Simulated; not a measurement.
A set of 12 reactions (substitution), with CCSD(T)/CBS values in kJ/mol:

| reaction | ΔE |
| --- | --- |
| `CC1=C(F)C1C` + `CN[SiH2]O` → `CN[SiH2]OC` + `CC1C=C1F` | 75.7 |
| `CC(C)BS` + `OC[SiH2]O` → `COC[SiH2]O` + `CCBS` | 40.9 |
| `[NH2][GeH2][CH2]F` + `NC[SiH3]` → `FCNC[SiH3]` + `[NH2][GeH3]` | -6.6 |
| `CC(=S)C(C)F` + `BC(O)O` → `BC(O)OC` + `CC(=S)CF` | 59.7 |
| `C[SiH]1C=C1` + `C1=CN1` → `CN1C=C1` + `C1=C[SiH2]1` | 64.3 |
| `F/C(=C/C(F)F)C(F)F` + H–F → `FC(F)=CC(F)F` + `FCF` | 31.1 |
| `C[S][GeH]` + `O[SiH](S)S` → `CS[SiH](O)S` + `[SH][GeH]` | 11.4 |
| `C[S][Ti]([F])([F])[Cl]` + `[CH3][In]([NH2])[OH]` → `C[O][In]([CH3])[NH2]` + `[F][Ti]([F])([SH])[Cl]` | 57.5 |
| `C[S][Ge]([CH3])([F])[F]` + `F[SiH](S)S` → `CS[SiH](F)S` + `C[S][GeH]([F])[F]` | 62.1 |
| `C=C([SiH3])OC=S` + `BS` → `BSC(=C)[SiH3]` + `OC=S` | -38.1 |
| `CC(C)BS` + `NC([SiH3])S` → `CNC([SiH3])S` + `CCBS` | 27.2 |
| `CC(C)(C)C(=O)O` + `CC=N` → `C/C=N/C(=O)O` + `CC(C)C` | 5.3 |

Computed with an electronic-structure code on PBE0-D4/def2-TZVP structures; ΔE is electronic, products minus reactants. CCSD(T)/CBS is the MP2 limit (def2-TZVPP, def2-QZVPP) plus CCSD(T) − MP2 in def2-TZVPP, frozen cores. This one scheme is used for every species. Double bonds are as drawn, so ΔE can hold a change between cis and trans. Functionals use def2-TZVPP. Elements past krypton have def2 core potentials. For Ge, In, Ti outer-core shells are correlated without core-valence functions, which leaves a few kJ/mol of doubt a bond. Scalar relativity is left out up to krypton. Each species was taken in one conformer, which may not be the lowest. Close contacts that the SMILES don't draw, and that count in the energies: O···B 1.66 Å in `BC(O)O`; O···B 1.65 Å in `BC(O)OC`.

(1) Give the mean, mean absolute and largest difference (level minus CCSD(T)/CBS, kJ/mol) for: PBE-D4, r2SCAN-D4, ωB97M-V, PBE, PBE0, MP2/def2-TZVPP, SCS-MP2/def2-TZVPP, CCSD/def2-TZVPP, HF/def2-QZVPP, MP2/def2-QZVPP, SCS-MP2/def2-QZVPP, HF/CBS(def2), MP2/CBS(def2), CCSD/CBS(def2). (Estimate.)

The largest T1 diagnostic in the set is 0.025, for `[F][Ti]([F])([SH])[Cl]` (customary mark 0.02).

CCSD(T)/CBS is a level of theory with its own doubt, and the functionals carry their triple-zeta basis error, so these figures describe this set and don't rank the functionals.

## Answers

(1) The program gave:
```
             level   mean  mean absolute  largest
            PBE-D4   -5.1            5.4    -16.0
         r2SCAN-D4   -4.3            5.1    -17.9
           ωB97M-V   -3.2            4.2    -13.0
               PBE   -6.0            6.9    -21.5
              PBE0   -5.0            5.8    -19.3
    MP2/def2-TZVPP    1.1            2.2      5.8
SCS-MP2/def2-TZVPP   -1.8            2.3     -7.9
   CCSD/def2-TZVPP   -2.0            3.7     -9.4
     HF/def2-QZVPP  -10.0           13.0    -30.2
    MP2/def2-QZVPP    1.8            2.8      6.5
SCS-MP2/def2-QZVPP   -1.0            1.3     -4.7
      HF/CBS(def2)  -10.1           13.1    -30.2
     MP2/CBS(def2)    2.5            3.8      8.7
    CCSD/CBS(def2)   -0.6            1.2     -3.4
```

Wall-clock times of runs on species here (2 to 17 atoms): PBE-D4/def2-TZVPP single point (46 runs), 0.2 to 12 s each on 2 to 4 threads, plus one NVIDIA H100 GPU for 7 of the runs; r2SCAN-D4/def2-TZVPP single point (46 runs), 0.5 to 15 s each on 2 to 4 threads, plus one NVIDIA H100 GPU for 7 of the runs; wB97M-V/def2-TZVPP single point (46 runs), 0.55 to 18 s each on 2 to 4 threads, plus one NVIDIA H100 GPU for 7 of the runs; MP2/def2-QZVPP single point (39 runs), 3.7 to 45 s each on 2 to 4 threads, plus one NVIDIA H100 GPU for 6 of the runs; PBE0-D4/def2-TZVP relaxation (46 runs), 0.76 to 78 s each on 2 to 4 threads, plus one NVIDIA H100 GPU for 7 of the runs; PBE0-D4/def2-TZVP vibrational analysis (37 runs), 1.2 s to 6.8 min each on 2 to 4 threads, plus one NVIDIA H100 GPU for 4 of the runs. They ran on various AMD EPYC, Arm Neoverse and Intel Xeon processors (where recorded). Some hosts and some GPUs were shared with other jobs. The program was a development build.
